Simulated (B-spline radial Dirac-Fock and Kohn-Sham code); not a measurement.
Level of theory: Dirac-Fock energy differences between relaxed states, corrected for Breit and QED terms; a B-spline atomic structure program. No correlation.

**Question.** An atom or ion in its tabulated ground configuration has these computed binding energies (the last is its least bound level). Which is it?

```
level  binding energy (eV)
   1s              89360.3
   2s              19079.1
2p1/2              18451.8
2p3/2              16388.7
   3s               7080.4
3p1/2               6813.5
   3d               5867.3
```

**Answer.** Tl⁵⁷⁺: Z = 81 with 24 electrons, [Ar] 3d6. The hydrogen-like estimate √(E/Ry) = 81.0 for the K level lies 0.0 above Z (screening lowers it, relativity raises it); the outermost level, at 5867.3 eV, fixes the charge.

**Question.** An atom or ion in its tabulated ground configuration has these computed binding energies (the last is its least bound level). Which is it?

| level | binding energy (eV) |
| --- | --- |
| 1s | 13257.0 |
| 2s | 2258.3 |
| 2p1/2 | 2076.5 |
| 2p3/2 | 2035.1 |
| 3s | 725.2 |
| 3p1/2 | 657.6 |
| 3p3/2 | 649.4 |

**Answer.** Se¹⁶⁺: Z = 34 with 18 electrons, [Ne] 3s2 3p6. The hydrogen-like estimate √(E/Ry) = 31.2 for the K level lies 2.8 below Z; the outermost level, at 649.4 eV, fixes the charge.

**Question.** An atom or ion in its tabulated ground configuration has these computed binding energies (the last is its least bound level). Which is it?

```
level  binding energy (eV)
   1s             150494.9
   2s              33253.3
3p1/2              11609.1
3p3/2              10086.7
3d3/2               9488.7
3d5/2               9196.3
   4s               5934.6
```

**Answer.** Md⁷¹⁺: Z = 101 with 30 electrons, [Ar] 3d10 4s2. The hydrogen-like estimate √(E/Ry) = 105.2 for the K level lies 4.2 above Z (screening lowers it, relativity raises it); the outermost level, at 5934.6 eV, fixes the charge.
